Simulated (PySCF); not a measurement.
# From a computed spectrum to the compound

A species of 7 atoms with charge -1 has these harmonic modes (PBE0, small Gaussian bases with core potentials, PySCF 2.14.0):

```csv
cm⁻¹,km/mol,symmetry
33,39.0,a2''
38,17.9,e'
38,17.9,e'
47,0.0,e''
47,0.0,e''
54,31.2,a2''
70,0.0,a2'
110,1.8,e'
110,1.8,e'
280,0.0,a1'
288,155.5,e'
288,155.5,e'
2178,273.9,e'
2178,273.9,e'
2184,0.0,a1'
```

Which species is it, and in which structure?

[Nd(NC)3]− (singlet in the valence; each metal's 4f electrons, 4 of them, lie in its core potential, out of spins and levels):
```xyz
7

Nd    0.0000    0.0000    0.0000
N     2.5122    0.0000    0.0000
C     3.6922    0.0000    0.0000
N    -1.2561    2.1756    0.0000
C    -1.8461    3.1975    0.0000
N    -1.2561   -2.1756    0.0000
C    -1.8461   -3.1976    0.0000
```
Ideal gas at 298.15 K and 1 bar: S = 492.8 J/(mol K), Cp = 128.9 J/(mol K), H − H(0 K) = 32.6 kJ/mol (rigid rotor, harmonic modes, spin degeneracy alone, that of the 4f electrons in the core included; the modes under 60 cm⁻¹ make these uncertain). An lcecp potential fixes the number of 4f electrons, so in runs with it no electron can move into or out of that shell; real Nd(II) is rare or takes another configuration.
 The answer isn't unique; the calculation gave this one.

The PySCF run behind this (7 atoms in its input) took 45 s (wall time) on 2 threads of Arm Neoverse V2. The host was shared, so the time is rough.
